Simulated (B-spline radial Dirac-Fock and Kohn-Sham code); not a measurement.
# Two-hole binding energies of Am⁴⁺

System: americium as Am⁴⁺, configuration [Rn] 5f5.

The computed values come from a B-spline atomic structure program: ΔSCF Dirac-Fock with Breit, self-energy and vacuum polarisation, finite nucleus, configuration average. U is the two-hole binding energy less the two single-hole energies, the effective repulsion of the holes after relaxation. Each two-hole energy is an average over J within one jj subconfiguration.

```
          holes  E(a) (eV)  E(b) (eV)  E(ab) (eV)  U (eV)
   1s⁻¹ 3d5/2⁻¹   125021.2     3947.2    129109.5   141.1
        2p1/2⁻²    23002.5    23002.5     46461.6   456.6
        2p3/2⁻²    18562.0    18562.0     37450.3   326.4
   2s⁻¹ 3p1/2⁻¹    23865.3     5802.1     29817.4   150.0
   2s⁻¹ 3d3/2⁻¹    23865.3     4151.9     28163.9   146.8
   2s⁻¹ 3d5/2⁻¹    23865.3     3947.2     27950.8   138.3
2p1/2⁻¹ 3p3/2⁻¹    23002.5     4761.7     27900.7   136.5
2p1/2⁻¹ 3d5/2⁻¹    23002.5     3947.2     27091.9   142.1
2p3/2⁻¹ 3p1/2⁻¹    18562.0     5802.1     24514.0   149.9
2p3/2⁻¹ 3d5/2⁻¹    18562.0     3947.2     22645.3   136.1
        3p1/2⁻²     5802.1     5802.1           ?       ?
3p1/2⁻¹ 3p3/2⁻¹     5802.1     4761.7     10658.8    95.0
4d3/2⁻¹ 4d5/2⁻¹      940.6      890.0      1872.2    41.6
        5p1/2⁻²      351.8      351.8       729.4    25.8
```

Task: Give the missing two-hole energy and U.

Result: E(ab) = 11717.9 eV and U = 113.6 eV.
